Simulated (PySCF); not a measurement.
Level of theory: TPSSh-D3(BJ)/def2-TZVP // CAM-B3LYP-D3(BJ)/def2-SVP run with PySCF. Gas-phase values, no solvent. One relaxed conformer stands for a flexible species; it need not be the lowest. Excitations are Tamm–Dancoff values on a coarser integration grid. The basis has no diffuse functions, so Rydberg states are missing or too high.

Reference species (SMILES): `C[N](C)[InH][N](C)C` (C–N–In–N torsion -170°, N–In–N–C torsion 9°) (neutral, multiplicity 1).

```json
{
  "LUMO": "-0.91 eV",
  "S1 oscillator strength": "0.000",
  "S1 excitation (TDA)": "3.85 eV",
  "HOMO": "-4.93 eV"
}
```

Changed species: `C[N](C)[In]([N](C)C)[N](C)C` (0 of 3 N(CH3)2 replaced by H; the reference has 1 of 3 N(CH3)2 replaced by H).

Give the shifts of the LUMO, S1 oscillator strength, S1 excitation (TDA) and HOMO.

the LUMO falls by 0.10 eV, to -1.01 eV; the S1 oscillator strength stays essentially unchanged; the S1 excitation (TDA) decreases by 0.41 eV, to 3.44 eV; the HOMO hardly moves.
